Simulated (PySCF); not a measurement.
B2(mu-H)2(H)4 (B2H6), SMILES B.B (of the two monomers; the molecule is their bridged dimer), neutral, multiplicity 1.

Geometry: B3LYP-D3(BJ)/def2-TZVP. The isomer is the one that the SMILES or the coordinates give; other isomers of the formula were not compared.

Two levels are set side by side: TDDFT-PBE/def2-TZVPD (PySCF) and TDDFT-M06-2X/def2-TZVPD (PySCF). Vertical, same geometry. The lowest singlet is HOMO→LUMO 100 % with PBE and HOMO→LUMO 97 % with the other functional; states are paired by order. Differences are taken from unrounded values.

| quantity | TDDFT-M06-2X |
|---|---|
| lowest singlet excitation (eV) | 6.75 |
| lowest triplet excitation (TDA) (eV) | 6.46 |
| first bright state (f over 0.05) (eV) | 9.24 |
| its oscillator strength | 0.07 |

Q: What does TDDFT-PBE give, and how far is it from TDDFT-M06-2X? (An estimate is asked for; the answer gives what the named calculation found.)

A: 
```tsv
quantity	TDDFT-PBE	TDDFT-PBE minus TDDFT-M06-2X
lowest singlet excitation (eV)	5.99	-0.76
lowest triplet excitation (TDA) (eV)	5.52	-0.95
first bright state (f over 0.05) (eV)	9.25	0.01
its oscillator strength	0.15	0.08
```

A lower first singlet is the usual sign of a functional without exact exchange. Differences between two approximate levels are no errors against the true value.

Rough cost on one machine, each run with all the roots and properties that it gave: TDDFT-M06-2X against TDDFT-PBE about 8 times.
